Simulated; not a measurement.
All-electron atom: neutral americium in [Rn] 5f7 7s2. Calculated with a radial shooting solver on a logarithmic mesh with Libxc functionals: Dirac Kohn-Sham, LDA (Slater exchange, Perdew-Wang correlation), spin-unpolarised, spherical densities, point nucleus; open shells fill j = l - 1/2 first. Some entries of the table are withheld. Estimate them.

orbital,occ.,eigenvalue (eV),<r^2> (bohr^2),r(max) (bohr)
1s1/2,2,-125244.3,0.0002384,0.007645
2s1/2,2,-23677.63,0.003495,0.04618
2p1/2,2,-22852.68,0.002392,0.03265
2p3/2,4,-18358.30,0.003554,0.04200
3s1/2,2,-6036.108,0.02265,0.1306
3p1/2,2,-5661.715,0.02028,0.1207
3p3/2,4,-4617.401,0.02637,0.1392
3d3/2,4,(1),(2),0.1067
3d5/2,6,(3),(4),0.1115
4s1/2,2,-1564.222,0.1044,0.2901
4p1/2,2,-1394.242,0.1037,0.2858
4p3/2,4,-1117.290,0.1306,0.3214
4d3/2,4,(5),0.1288,0.3085
4d5/2,6,(6),0.1372,0.3186
4f5/2,6,-445.6366,0.1283,0.2685
4f7/2,8,-432.1531,0.1323,0.2729
5s1/2,2,-350.9492,0.4386,0.5971
5p1/2,2,-283.2767,0.4732,0.6124
5p3/2,4,-214.7611,0.5975,0.6854
5d3/2,4,-116.2102,0.7448,0.7347
5d5/2,6,-106.0411,0.7980,0.7584
6s1/2,2,-50.5410,2.159,1.266
6p1/2,2,-30.9965,2.743,1.381
6p3/2,4,-20.3804,3.796,1.592
7s1/2,2,-4.0594,18.52,3.405
5f5/2,6,-2.9163,2.371,0.9519
5f7/2,1,-1.7790,2.702,0.9724
6d3/2,0,(7),14.86,2.372
7p1/2,0,-1.4402,34.37,4.477
6d5/2,0,(8),18.15,2.562
7p3/2,0,-0.8747,48.94,5.348

Answer. 
(1) 3d3/2 eigenvalue (eV): -4032.897
(2) 3d3/2 <r^2> (bohr^2): 0.01970
(3) 3d5/2 eigenvalue (eV): -3824.968
(4) 3d5/2 <r^2> (bohr^2): 0.02131
(5) 4d3/2 eigenvalue (eV): -849.2156
(6) 4d5/2 eigenvalue (eV): -798.8718
(7) 6d3/2 eigenvalue (eV): -1.6006
(8) 6d5/2 eigenvalue (eV): -1.1889

Cost: the run behind this took 0.28 s on one thread (processor not recorded).
